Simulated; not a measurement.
Consider the substitution at a C–B bond: `OB(O)CF` + `CCCO` → `CCCOCF` + `OBO`.

Calculated with an electronic-structure code (gas phase, PBE0-D4/def2-TZVP geometries, no zero-point term in ΔE). CCSD(T)/CBS is the MP2 limit (def2-TZVPP, def2-QZVPP) plus CCSD(T) − MP2 in def2-TZVPP, frozen cores. This one scheme is used for every species. Each species was taken in one conformer, which may not be the lowest.

`OB(O)CF`:

```xyz
9

O     0.787   -0.290   -1.316
B     0.052   -0.307   -0.175
O    -0.522   -1.415    0.381
C    -0.186    1.044    0.610
F     0.411    2.138    0.007
H     0.902   -1.137   -1.753
H    -0.385   -2.242   -0.086
H    -1.261    1.246    0.701
H     0.201    0.962    1.633
```

`CCCO`:

Z-matrix (Å, degrees):
```
C
C 1 1.519
H 1 1.094 2 111.3
H 1 1.092 2 111.4 3 120.2
H 1 1.093 2 111.1 3 -119.8
C 2 1.516 1 112.3 3 59.4
H 2 1.097 1 109.7 3 -61.9
H 2 1.094 1 110.5 3 -179.1
O 6 1.412 2 113.3 1 177.5
H 6 1.101 2 109.8 1 -57.8
H 6 1.094 2 109.9 1 59.5
H 9 0.961 6 108.2 2 59.3
```

`CCCOCF`:

Z-matrix (Å, degrees):
```
C
C 1 1.519
H 1 1.094 2 111.4
H 1 1.094 2 111.4 3 -120.1
H 1 1.091 2 111.1 3 119.9
C 2 1.515 1 111.3 3 60.7
H 2 1.092 1 110.5 3 -61.1
H 2 1.094 1 110.4 3 -178.9
O 6 1.421 2 113.3 1 175.4
H 6 1.099 2 110.5 1 -61.4
H 6 1.094 2 110.0 1 57.3
C 9 1.359 6 116.0 2 91.3
F 12 1.387 9 112.0 6 -74.7
H 12 1.099 9 112.1 6 44.3
H 12 1.091 9 107.7 6 167.7
```

`OBO`:

Z-matrix (Å, degrees):
```
B
O 1 1.353
O 1 1.364 2 119.3
H 1 1.198 2 118.4 3 180.0
H 2 0.963 1 112.3 3 0.0
H 3 0.958 1 113.2 2 180.0
```

| level | ΔE (kcal/mol) |
| --- | --- |
| MP2/def2-TZVPP | 2.3 |
| SCS-MP2/def2-TZVPP | 1.9 |

Problem. What does CCSD(T)/CBS give? (Best estimate.)

Solution. Computed: +3.0 kcal/mol. The listed levels differ from it by -0.7, -1.1 kcal/mol.

Largest T1 diagnostic among the species: 0.013.

CCSD(T)/CBS has its own doubt, a few kJ/mol and more with outer-core shells, so smaller differences from it don't rank the levels.

Wall times of runs on species here (6 to 15 atoms): PBE0-D4/def2-TZVPP single point (4 runs), 2.7 to 4.9 s each on 2 threads, plus one NVIDIA H100 GPU for one of the runs; MP2/def2-QZVPP single point (3 runs), 5 to 24 s each on 2 threads, plus one NVIDIA H100 GPU for one of the runs; CCSD(T)/def2-QZVPP single point, 23 s on one NVIDIA H100 GPU, with 2 threads; PBE0-D4/def2-TZVP vibrational analysis (2 runs), 2.3 to 2.4 min each on 2 threads. They ran on AMD EPYC 7R13 or Arm Neoverse V1 (where recorded). Some hosts and some GPUs were shared with other jobs. The program was a development build.
